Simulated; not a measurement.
Reactions of CH5GaOSe, SMILES `C[O][GaH][SeH]`.

Computed with an electronic-structure code on PBE0-D4/def2-TZVP structures; ΔE is electronic, products minus reactants. CCSD(T)/CBS adds triple-zeta CCSD(T) − MP2 to the extrapolated MP2 energy (def2 sets, frozen cores). This one scheme is used for every species, atoms too. Functionals use def2-TZVPP. No spin–orbit coupling; open shells (•) take unrestricted orbitals. Spin–orbit coupling would lower the free atoms: a little for C, O; clearly for Ga, Se. def2 core potentials past Kr. Bonds to Ga, Se, Sn are less sure, by a few kJ/mol each and by 10 to 20 or more in all where they break to atoms, as the def2 sets lack core-valence functions. Scalar relativity is left out up to krypton. Each species was taken in one conformer, which may not be the lowest.

```tsv
reaction	ωB97X-V (eV)
`C[O][GaH][SeH]` → C• + Ga• + 5 H• + O• + Se•	30.05
`C[O][GaH][SeH]` + CH₃OH → `C[O][GaH][O]C` + H₂Se	0.46
`C[O][GaH][SeH]` + `C[O][SnH]([Cl])[Cl]` → `C[O][Sn]([Cl])([Cl])[SeH]` + `C[O][GaH2]`	0.32
`C[O][GaH][SeH]` → `C[O][GaH]`• + `[SeH]`•	3.56
`C[O][GaH][SeH]` + CH₄ → `C[O][GaH][CH3]` + H₂Se	1.23
`C[O][GaH][SeH]` + NH₃ → `[NH2][GaH][SeH]` + CH₃OH	0.16
`C[O][GaH][SeH]` + `BF` → `FB[SeH]` + `C[O][GaH2]`	0.34
`C[O][GaH][SeH]` + H₂ → `[GaH2][SeH]` + CH₃OH	0.38
`C[O][GaH][SeH]` + `CC` → `C[CH2][GaH][SeH]` + CH₃OH	0.79
`C[O][GaH][SeH]` + H₂ → `C[O][GaH2]` + H₂Se	0.86
```

(1) Give the CCSD(T)/CBS values in the same order. (Best estimate.)

Largest T1 diagnostic: 0.018, for `C[O][GaH]`•.

Results:

(1) The calculation gave: 30.12, 0.51, 0.29, 3.72, 1.24, 0.14, 0.38, 0.42, 0.71, 0.95 eV.

Wall times of runs on species here (2 to 12 atoms): PBE0-D4/def2-TZVPP single point (19 runs), 0.05 to 7 s each on 2 to 4 threads, plus one NVIDIA H100 GPU for one of the runs; PBE0-D4/def2-TZVP vibrational analysis (17 runs), 0.15 s to 3.3 min each on 2 to 4 threads. They ran on various AMD EPYC and Arm Neoverse processors (where recorded). Some hosts and some GPUs were shared, and the program was a development build.
